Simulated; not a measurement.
Reactions of CH9PSi2 (`[SiH3]C[SiH2]P`).

Program: an electronic-structure code. Geometries: PBE0-D4/def2-TZVP. ΔE: electronic, gas phase. CCSD(T)/CBS is the MP2 limit (def2-TZVPP, def2-QZVPP) plus CCSD(T) − MP2 in def2-TZVPP, frozen cores. This one scheme is used for every species. Functionals use def2-TZVPP. def2 core potentials past Kr. For Sb, Se, Te outer-core shells are correlated without core-valence functions, which leaves a few kJ/mol of doubt a bond. Scalar relativity is left out up to krypton. Each species was taken in one conformer, which may not be the lowest. Close contacts that the SMILES don't draw, and that count in the energies: O···B 1.68 Å in `BCO`.

| reaction | HF/CBS(def2) (eV) | ωB97X-V (eV) | r2SCAN-D4 (eV) | CCSD(T)/CBS(def2) (eV) |
| --- | --- | --- | --- | --- |
| `[SiH3]C[SiH2]P` + CH₃OH → `CO[SiH2]C[SiH3]` + PH₃ | -1.00 | -0.78 | -0.74 | -0.76 |
| `[SiH3]C[SiH2]P` + `BCO` → `BCOC[SiH3]` + `[SiH3]P` | 0.68 | 1.04 | 1.14 | 1.14 |
| `[SiH3]C[SiH2]P` + `CO[SiH2][SeH]` → `P[SiH2][SeH]` + `CO[SiH2]C[SiH3]` | -0.05 | -0.04 | -0.04 | -0.04 |
| `[SiH3]C[SiH2]P` + `COC=O` → `O=CO[SiH3]` + `CC[SiH2]P` | -1.17 | -1.06 | -1.04 | -1.11 |
| `[SiH3]C[SiH2]P` + `N[SiH](O)O` → `O[SiH](O)N[SiH3]` + `C[SiH2]P` | -0.69 | -0.56 | -0.55 | -0.55 |
| `[SiH3]C[SiH2]P` + H₂Se → `P[SiH2][SeH]` + `C[SiH3]` | -0.65 | -0.59 | -0.63 | -0.62 |
| `[SiH3]C[SiH2]P` + H₂Te → `[SiH3]C[SiH2][TeH]` + PH₃ | -0.42 | -0.41 | -0.39 | -0.47 |
| `[SiH3]C[SiH2]P` + `[NH2][SbH][OH]` → `[OH][SbH][NH][SiH3]` + `C[SiH2]P` | -0.70 | -0.59 | -0.58 | -0.60 |
| `[SiH3]C[SiH2]P` + `C=C(O)NC` → `C=C(O)[SiH2]P` + `CNC[SiH3]` | 0.83 | 0.83 | 0.90 | 0.79 |
| `[SiH3]C[SiH2]P` + `N=C[SeH]` → `[SiH3]/N=C\[SeH]` + `C[SiH2]P` | -0.49 | -0.40 | -0.48 | -0.42 |

Largest T1 diagnostic: 0.016, for `O=CO[SiH3]`.

Wall-clock times of runs on species here (3 to 15 atoms): PBE0-D4/def2-TZVPP single point (26 runs), 0.25 to 8.5 s each on 2 to 4 threads, plus one NVIDIA H100 GPU for one of the runs; PBE0-D4/def2-TZVP vibrational analysis (21 runs), 1.5 s to 3.8 min each on 2 to 4 threads. They ran on various AMD EPYC and Arm Neoverse processors (where recorded). Some hosts and some GPUs were shared, and the program was a development build.
